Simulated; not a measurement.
Born–Oppenheimer molecular dynamics of CH11BSi3 (16 atoms, charge 0, multiplicity 1). It starts from a relaxed structure.

The calculation used RKS PBE-D4/STO-3G.

```json
{"ensemble": "NVT, Langevin thermostat", "time step": "1 fs", "steps asked": "213", "set temperature": "700 K", "friction": "0.001 /fs", "seed": "94136"}
```

First frame:

```xyz
16
Properties=species:S:1:pos:R:3
B -1.215 -1.421 -0.618
C 0.077 -0.686 -1.006
Si 1.490 -1.358 0.074
Si -0.096 1.192 -0.727
Si -0.624 1.788 1.385
H -1.645 -1.322 0.479
H -1.802 -2.103 -1.383
H 0.357 -0.846 -2.063
H 1.693 -2.777 -0.174
H 2.720 -0.648 -0.247
H 1.188 -1.163 1.484
H 1.167 1.808 -1.119
H -1.105 1.693 -1.651
H 0.401 1.369 2.329
H -0.737 3.236 1.471
H -1.892 1.215 1.809
```

What does the run give?

All steps were run.

| Quantity | Value |
| --- | --- |
| steps done | 213 |
| time covered | 213 fs |
| mean temperature over the second half | 350 K |
| spread of the potential energy over the second half | 6.2 meV per atom |
| mean potential energy of the second half above the start | 43.0 meV per atom |

The mean temperature of the second half is 50 % below the set value. A run of 0.21 ps of so small a system gives no equilibrium averages. Limits of this set-up: minimal basis.

What happens to the structure?

The same pairs are bonded in the first frame and the last. Pairs count as bonded within 1.25 times the sum of covalent radii (0.12 Å more for H–H). Another seed would give other details.

How do temperature and energy run in time?


```json
{"time (fs)": "0.0", "T (K)": "656", "potential energy less start (eV)": "0.000"}
{"time (fs)": "7.0", "T (K)": "283", "potential energy less start (eV)": "0.739"}
{"time (fs)": "14.0", "T (K)": "485", "potential energy less start (eV)": "0.343"}
{"time (fs)": "21.0", "T (K)": "260", "potential energy less start (eV)": "0.848"}
{"time (fs)": "28.0", "T (K)": "328", "potential energy less start (eV)": "0.698"}
{"time (fs)": "35.0", "T (K)": "269", "potential energy less start (eV)": "0.832"}
{"time (fs)": "42.0", "T (K)": "304", "potential energy less start (eV)": "0.770"}
{"time (fs)": "49.0", "T (K)": "330", "potential energy less start (eV)": "0.764"}
{"time (fs)": "56.0", "T (K)": "300", "potential energy less start (eV)": "0.781"}
{"time (fs)": "63.0", "T (K)": "393", "potential energy less start (eV)": "0.591"}
{"time (fs)": "70.0", "T (K)": "360", "potential energy less start (eV)": "0.642"}
{"time (fs)": "77.0", "T (K)": "413", "potential energy less start (eV)": "0.541"}
{"time (fs)": "84.0", "T (K)": "299", "potential energy less start (eV)": "0.762"}
{"time (fs)": "91.0", "T (K)": "418", "potential energy less start (eV)": "0.443"}
{"time (fs)": "98.0", "T (K)": "299", "potential energy less start (eV)": "0.702"}
{"time (fs)": "105.0", "T (K)": "434", "potential energy less start (eV)": "0.458"}
{"time (fs)": "112.0", "T (K)": "288", "potential energy less start (eV)": "0.740"}
{"time (fs)": "119.0", "T (K)": "397", "potential energy less start (eV)": "0.544"}
{"time (fs)": "126.0", "T (K)": "355", "potential energy less start (eV)": "0.636"}
{"time (fs)": "133.0", "T (K)": "401", "potential energy less start (eV)": "0.509"}
{"time (fs)": "140.0", "T (K)": "352", "potential energy less start (eV)": "0.619"}
{"time (fs)": "147.0", "T (K)": "280", "potential energy less start (eV)": "0.765"}
{"time (fs)": "154.0", "T (K)": "325", "potential energy less start (eV)": "0.739"}
{"time (fs)": "161.0", "T (K)": "319", "potential energy less start (eV)": "0.773"}
{"time (fs)": "168.0", "T (K)": "287", "potential energy less start (eV)": "0.845"}
{"time (fs)": "175.0", "T (K)": "370", "potential energy less start (eV)": "0.622"}
{"time (fs)": "182.0", "T (K)": "356", "potential energy less start (eV)": "0.736"}
{"time (fs)": "189.0", "T (K)": "398", "potential energy less start (eV)": "0.671"}
{"time (fs)": "196.0", "T (K)": "420", "potential energy less start (eV)": "0.585"}
{"time (fs)": "203.0", "T (K)": "403", "potential energy less start (eV)": "0.619"}
{"time (fs)": "210.0", "T (K)": "299", "potential energy less start (eV)": "0.879"}
```

The run took 22 min on 1 thread of AMD EPYC (Zen 3), with other jobs on the host, peak memory 0.1 GiB.
